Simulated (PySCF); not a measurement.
Ligand exchange on a metal centre used in film growth or etching (Mo OH-CH3). Isolated molecules, 0 K electronic values unless said otherwise. One relaxed conformer stands for each flexible species; it need not be the lowest.

Quantity: redistribution energy (mixed species minus the weighted end members), in kJ/mol.

Level 1: B3LYP-D3(BJ)/def2-TZVP // BP86-D3(BJ)/def2-SVP (PySCF)
Level 2: PBE-D3(BJ)/def2-TZVP // BP86-D3(BJ)/def2-SVP (PySCF)
Level 3: TPSSh-D3(BJ)/def2-TZVP // BP86-D3(BJ)/def2-SVP (PySCF)
Level 4: frozen-core MP2/6-31G* (LANL2DZ on Mo) // BP86-D3(BJ)/def2-SVP (PySCF)

```csv
species,level 2,level 3,level 4
1 of 6 OH replaced by CH3: [Mo(OH)5(CH3)],-15.90,-16.99,-6.63
2 of 6 OH replaced by CH3: [Mo(OH)4(CH3)2],-1.25,-3.60,18.76
3 of 6 OH replaced by CH3: [Mo(OH)3(CH3)3],-19.56,-22.97,-9.07
```

Question: What does level 1 give for each?

Answer: 
- 1 of 6 OH replaced by CH3: [Mo(OH)5(CH3)]: -16.50
- 2 of 6 OH replaced by CH3: [Mo(OH)4(CH3)2]: -6.21
- 3 of 6 OH replaced by CH3: [Mo(OH)3(CH3)3]: -25.56
